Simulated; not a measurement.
Species: C₂H₆BO, charge 0, multiplicity 2. It need not be the lowest isomer of its formula. 
Geometry from a B3LYP-D3(BJ)/def2-TZVP optimisation:
```
C
H 1 1.0988
H 1 1.0988 2 105.04
C 1 1.5307 2 110.42 3 119.05
H 4 1.0914 1 111.10 2 -178.21
H 4 1.0914 5 107.26 1 121.59
H 4 1.0917 5 107.86 6 115.95
B 1 1.5635 2 106.70 3 -113.03
O 8 1.3448 1 122.83 2 55.94
H 9 0.9623 8 114.81 1 -180.00
```
Charge 0, spin multiplicity 2.

Computed values are from the program. Correlated levels leave the core frozen unless marked. Open shells are spin-unrestricted. Spin-orbit coupling is left out. Non-relativistic. CBS marks a two-point X^-3 extrapolation of the correlation energy; Hartree-Fock from the larger set.

The atomisation energy De comes out as 3860.8 kJ/mol at CCSD(T)/CBS(cc-pVTZ,cc-pVQZ) and the total energy comes out as -179.6552 Eh at CCSD(T)/CBS(cc-pVTZ,cc-pVQZ). The dipole moment is 0.74 D at CCSD(T)/aug-cc-pVDZ. The T1 diagnostic is 0.013 at CCSD/cc-pVQZ.
